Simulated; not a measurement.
The gradient vanishes at this geometry of [ZnH2]+.

```xyz
3

Zn     0.0000     0.0000     0.0000
H      0.2701    -1.6197     0.0874
H     -0.2700     1.6198    -0.0874
```
Charge +1, spin multiplicity 2.

**Question.** A frequency calculation with r2SCAN/def2-TZVP, unrestricted follows. What does it show?

**Answer.** Saddle of order 2, 78i, 78i cm⁻¹. Vibrational wavenumbers (cm⁻¹): 78i, 78i, 913, 1501. The lowest imaginary mode moves mainly H2, H3. Stepping along it and relaxing lowers the energy by 0.004 eV: the bonds are kept (that point against this one: sorted bond angles differing by up to 35°), and the point group is then C2v (minimum). At the final point <S²> = 0.79. The multiplicity was held at 2; other spin states were not compared, and one may lie lower.
